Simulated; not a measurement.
Polarisabilities and homonuclear dispersion coefficients (atomic units). All-electron calculation, scalar-relativistic Kohn-Sham, LDA (Slater exchange, Perdew-Wang correlation), spin-polarised, spherical densities, finite nucleus; open shells are filled with parallel spins first (spin-orbit coupling, left out, can overturn this in heavy ions); Fermi nuclear charge, rms radius of each element as measured or else 0.836 A^(1/3) + 0.57 fm. Program: a radial shooting solver on a logarithmic mesh with Libxc functionals. Response by self-consistent Sternheimer equations with the Hartree and adiabatic LDA kernel, the relativistic mass of each level held fixed and spin-orbit coupling left out. For heavy and open-shell atoms this level of theory can miss by tens of per cent. "Uncoupled" leaves out the induced potential. Quadrupole and octupole values are given only where no p, d or f shell is open.

species,configuration,alpha1 (bohr^3),"alpha1, uncoupled",alpha2 (bohr^5),alpha3 (bohr^7),C6,C8,recommended alpha1
Cu,[Ar] 3d10 4s1,39.11,59.55,391.8,5788,249.7,11490,46.5 +/- 0.5
Lr+,[Rn] 5f14 7s2,45.87,79.48,640.3,6281,466.9,26790,-
Ba3+,[Kr] 4d10 5s2 5p5,8.263,14.00,-,-,52.01,-,-
Nb,[Kr] 4d4 5s1,88.10,156.2,-,-,975.2,-,98 +/- 8
Co2+,[Ar] 3d7,3.799,4.755,-,-,10.92,-,-
Es+,[Rn] 5f11 7s1,47.07,78.89,-,-,411.5,-,-
Sb2+,[Kr] 4d10 5s2 5p1,15.06,26.35,-,-,94.13,-,-

Recommended values: Schwerdtfeger and Nagle, table of static dipole polarisabilities (2023 update), measured or computed.

Timing: 7 timed runs behind this took 0.52 to 1.9 s of wall time each (median 0.99 s), on one thread (processor not recorded).
